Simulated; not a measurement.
Program: an electronic-structure code. Geometries: PBE0-D4/def2-TZVP. ΔE: electronic, gas phase. CBS: MP2 limit from def2 TZ/QZ plus the TZ coupled-cluster correction, frozen cores. This one scheme is used for every species. Functionals use def2-TZVPP. HSE06 is defined as in plane-wave codes. Elements past krypton have def2 core potentials. For In outer-core shells are correlated without core-valence functions, which leaves a few kJ/mol of doubt a bond. Each species was taken in one conformer, which may not be the lowest.

`[NH2][In]([OH])[O][SiH3]` + `COBO` → `C[O][In]([OH])[O][SiH3]` + `NBO`  (redistribution)

`[NH2][In]([OH])[O][SiH3]`:

```xyz
11

N     1.465    1.771    1.778
In    0.902    0.291    0.559
O     2.040   -1.125   -0.210
O    -0.957    0.308   -0.141
Si   -1.785   -0.600   -1.202
H     2.236    1.556    2.395
H     0.712    2.174    2.318
H     1.548   -1.664   -0.836
H    -2.273    0.224   -2.342
H    -2.958   -1.244   -0.548
H    -0.930   -1.692   -1.769
```

`COBO`:

Cartesian coordinates in Å:
```
C 0.906 -0.551 -0.845
O 0.356 0.403 0.035
B -0.853 0.220 0.620
O -1.342 1.167 1.459
H 0.249 -1.417 -0.960
H 1.871 -0.884 -0.457
H 1.063 -0.091 -1.824
H -1.510 -0.762 0.419
H -0.740 1.913 1.553
```

`C[O][In]([OH])[O][SiH3]`:

```xyz
13

C    -0.033    2.127   -0.346
O     1.198    1.529   -0.685
In    1.474   -0.399   -0.445
O     3.135   -1.354   -0.855
O    -0.012   -1.504    0.257
Si   -1.549   -1.307    0.756
H    -0.881    1.700   -0.897
H     0.030    3.188   -0.604
H    -0.257    2.056    0.726
H     3.043   -2.292   -0.664
H    -1.638   -0.344    1.892
H    -2.092   -2.617    1.204
H    -2.417   -0.784   -0.340
```

`NBO`:

Cartesian coordinates in Å:
```
N 1.018 -0.269 0.178
B -0.359 -0.148 -0.024
O -0.878 1.093 -0.289
H 1.644 0.517 0.137
H 1.462 -1.147 0.374
H -1.061 -1.121 0.035
H -1.827 1.075 -0.412
```

| level | ΔE (kJ/mol) | difference from CCSD(T)/CBS |
| --- | --- | --- |
| BHLYP-D4 | 19.9 | -0.8 |
| CAM-B3LYP-D4 | 19.8 | -0.9 |
| ωB97X-V | 19.1 | -1.6 |
| ωB97M-V | 21.1 | 0.4 |
| revPBE | 16.5 | -4.2 |
| r2SCAN | 18.2 | -2.5 |
| HSE06 | 20.7 | 0.0 |
| MP2/def2-TZVPP | 22.3 | 1.6 |
| HF/def2-QZVPP | 23.0 | 2.3 |
| MP2/CBS(def2) | 21.0 | 0.3 |
| CCSD(T)/CBS | 20.7 | 0 |

Largest T1 diagnostic among the species: 0.016.

From r2SCAN to r2SCAN0 (25 % exact exchange), in def2-TZVPP and without D4, ΔE moves by +3.3 kJ/mol. The D4 term adds −3.0 kJ/mol with B3LYP and −1.8 kJ/mol with PBE0; it sums over pairs of atoms, weighted by their polarisabilities, and B3LYP, whose exchange is more repulsive, gets the larger term.

CCSD(T)/CBS has its own doubt, a few kJ/mol and more with outer-core shells, so smaller differences from it don't rank the levels.

B3LYP here is the variant with VWN-RPA as its local correlation; programs differ in this.

Wall times of runs on species here (7 to 13 atoms): PBE0-D4/def2-TZVPP single point (4 runs), 1.8 to 12 s each on 2 to 4 threads; CAM-B3LYP-D4/def2-TZVPP single point (4 runs), 2.2 to 14 s each on 2 to 4 threads; CCSD(T)/def2-QZVPP single point, 6.5 s on one NVIDIA H100 GPU, with 2 threads; wB97M-V/def2-TZVPP single point (4 runs), 5 to 38 s each on 2 to 4 threads; PBE0-D4/def2-TZVP relaxation (4 runs), 14 to 81 s each on 2 to 4 threads, plus one NVIDIA H100 GPU for one of the runs; PBE0-D4/def2-TZVP vibrational analysis (3 runs), 62 s to 3.1 min each on 2 to 4 threads. The processor was Arm Neoverse V2 (where recorded). Some hosts and some GPUs were shared, so the times are rough. The program was a development build.
